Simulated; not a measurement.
Input (PBE/def2-TZVP):

Input:
```yaml
crystal:
  periodic: [false, false, false]
  atoms:
    - {symbol: H, position_ang: [-0.00000000, -0.00000000, -2.22228430]}
    - {symbol: C, position_ang: [-0.00000000, -0.00000000, -1.14137802]}
    - {symbol: C, position_ang: [0.00000000, 0.00000000, 0.08705893]}
    - {symbol: C, position_ang: [0.00000000, 0.00000000, 1.42469980]}
basis:
  gaussian:
    orbitals: def2-TZVP
hamiltonian:
  xc: {name: PBE}
total_charge: 1
relax: {f_tol: 0.003, max_steps: 100}
```

Output:

```
Functional definition: PBE
integrals: 0.02 GiB planned
584 factors; their error is unknown
mean field: 0.20 GiB planned
mean field evaluation 1: about -3099.2416 eV, gradient 6.3e1 eV
mean field evaluation 2: about -3042.4220 eV, gradient 1.5e2 eV
mean field evaluation 4: about -3107.2025 eV, gradient 2.1e1 eV
mean field evaluation 8: about -3108.3477 eV, gradient 1.7e-1 eV
mean field evaluation 16: about -3108.3286 eV, gradient 2.6e-4 eV
mean field -3108.32864405 eV, -114.2289707679 hartree, gradient 1.0e-5 eV, S^2 0.000000; 0 other end points of the search recorded, 0 dependent functions left out
the calculation of the forces begins
reference -3108.32867629 eV, -114.2289719529 hartree; 9, 9 occupied and 90, 90 virtual orbitals, 584 factors
relax step   1: F+E_penalty+E_count = -3108.32864405 eV  Δ(F+E_penalty+E_count) = +0.000e0 eV  max|allowed force component| = 9.048e-1 eV/Å  Δτ_max = 0.0000 Å  (29 SCF iters, accepted)
these checks for a lower state are left out or cut short: starts, cluster_reference, orbital_swaps, neighbouring_geometries, increment
integrals: 0.02 GiB planned
584 factors; their error is unknown
mean field: 0.20 GiB planned
mean field -3108.34235001 eV, -114.2294744528 hartree, gradient 1.7e-5 eV, S^2 0.000000; 0 other end points of the search recorded, 0 dependent functions left out
the calculation of the forces begins
reference -3108.34238229 eV, -114.2294756392 hartree; 9, 9 occupied and 90, 90 virtual orbitals, 584 factors
relax step   2: F+E_penalty+E_count = -3108.34235001 eV  Δ(F+E_penalty+E_count) = -1.371e-2 eV  max|allowed force component| = 2.013e-1 eV/Å  Δτ_max = 0.0148 Å  (32 SCF iters, accepted)
these checks for a lower state are left out or cut short: starts, cluster_reference, orbital_swaps, neighbouring_geometries, increment
integrals: 0.02 GiB planned
584 factors; their error is unknown
mean field: 0.20 GiB planned
mean field evaluation 32: about -3108.3430 eV, gradient 8.7e-3 eV
mean field -3108.34295782 eV, -114.2294967895 hartree, gradient 1.8e-5 eV, S^2 0.000000; 0 other end points of the search recorded, 0 dependent functions left out
the calculation of the forces begins
reference -3108.34299013 eV, -114.2294979766 hartree; 9, 9 occupied and 90, 90 virtual orbitals, 584 factors
relax step   3: F+E_penalty+E_count = -3108.34295782 eV  Δ(F+E_penalty+E_count) = -6.078e-4 eV  max|allowed force component| = 1.746e-2 eV/Å  Δτ_max = 0.0042 Å  (31 SCF iters, accepted)
these checks for a lower state are left out or cut short: starts, cluster_reference, orbital_swaps, neighbouring_geometries, increment
integrals: 0.02 GiB planned
584 factors; their error is unknown
mean field: 0.20 GiB planned
mean field -3108.34295993 eV, -114.2294968671 hartree, gradient 1.8e-5 eV, S^2 0.000000; 0 other end points of the search recorded, 0 dependent functions left out
the calculation of the forces begins
reference -3108.34299224 eV, -114.2294980542 hartree; 9, 9 occupied and 90, 90 virtual orbitals, 584 factors
relax step   4: F+E_penalty+E_count = -3108.34295993 eV  Δ(F+E_penalty+E_count) = -2.112e-6 eV  max|allowed force component| = 1.325e-3 eV/Å  Δτ_max = 0.0002 Å  (32 SCF iters, accepted)
integrals: 0.02 GiB planned
584 factors; their error is unknown
mean field: 0.20 GiB planned
mean field evaluation 64: about -3108.3430 eV, gradient 8.9e-3 eV
mean field -3108.34295993 eV, -114.2294968671 hartree, gradient 1.8e-5 eV, S^2 0.000000; 1 other end points of the search recorded, 0 dependent functions left out
the calculation of the forces begins
reference -3108.34299224 eV, -114.2294980542 hartree; 9, 9 occupied and 90, 90 virtual orbitals, 584 factors
Total energy: -3108.34299224 eV, -114.2294980542 hartree
Atom 0 at    -0.000000    -0.000000    -2.239424 Å, force    -0.000000    -0.000000     0.000513 eV/Å
Atom 1 at     0.000000    -0.000000    -1.149281 Å, force     0.000000    -0.000000     0.000111 eV/Å
Atom 2 at     0.000000     0.000000     0.092931 Å, force     0.000000    -0.000000    -0.001325 eV/Å
Atom 3 at    -0.000000    -0.000000     1.443870 Å, force    -0.000000     0.000000     0.000701 eV/Å
Dipole moment:    -0.000000     0.000000    -0.643820 e Å
```
